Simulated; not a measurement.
Values are calculated unless marked as measured or tabulated.
All-electron atom: the iodine ion I2+ in [Kr] 4d9.75 5s2 5p3 4f0.25 (fractional occupations, a model configuration). Code: a radial shooting solver on a logarithmic mesh with Libxc functionals. Model: scalar-relativistic Kohn-Sham, BP86, spin-polarised, spherical densities, finite nucleus; open shells are filled with parallel spins first (spin-orbit coupling, left out, can overturn this in heavy ions); Fermi nuclear charge, rms radius 4.75 fm.

Unscreened Slater integrals over Kohn-Sham orbitals (cm^-1). They are taken over the spin-up orbitals. Empty in this configuration: 5d.

integral    value
F0(4f,4f)   56328
F2(4f,4f)   23776
F4(4f,4f)   14478
F6(4f,4f)   10307
F0(4f,5p)   69031
F2(4f,5p)   29464
G2(4f,5p)   23917
G4(4f,5p)   16118
F0(4f,5s)   72488
G3(4f,5s)   18069
F0(4f,4d)   83228
F2(4f,4d)   21067
F4(4f,4d)   11008
G1(4f,4d)   19751
G3(4f,4d)   11572
G5(4f,4d)  7966.1
F0(4f,5d)   59195
F2(4f,5d)   27081
F4(4f,5d)   16923
G1(4f,5d)   31366
G3(4f,5d)   19536
G5(4f,5d)   13710
F0(5p,5p)   91326
F2(5p,5p)   49677
F0(5p,5s)   97750
G1(5p,5s)   65374
F0(5p,4d)  113670
F2(5p,4d)   32223
G1(5p,4d)   10129
G3(5p,4d)  9440.3
F0(5p,5d)   72984
F2(5p,5d)   35133
G1(5p,5d)   39593
G3(5p,5d)   24714
F0(5s,5s)  106290
F0(5s,4d)  129520
G2(5s,4d)   16103
F0(5s,5d)   75652
G2(5s,5d)   23739
F0(4d,4d)  216270
F2(4d,4d)  109480
F4(4d,4d)   72663
F0(4d,5d)   82118
F2(4d,5d)   15559
F4(4d,5d)  6454.6
G0(4d,5d)  3686.5
G2(4d,5d)  4339.5
G4(4d,5d)  3510.5
F0(5d,5d)   63372
F2(5d,5d)   33782
F4(5d,5d)   22573

Derived for the open shells (J is the average intra-shell exchange parameter used in DFT+U). 4d: Racah B = F2/49 - 5 F4/441 = 1411 cm^-1, C = 35 F4/441 = 5767 cm^-1, C/B = 4.09, F4/F2 = 0.664, J = (F2 + F4)/14 = 13010 cm^-1. 5p: J = F2/5 = 9935 cm^-1. 4f: F4/F2 = 0.609, F6/F2 = 0.434, J = (286 F2 + 195 F4 + 250 F6)/6435 = 1896 cm^-1.

The run behind this needed 0.35 s (wall time) on one thread (processor not recorded).
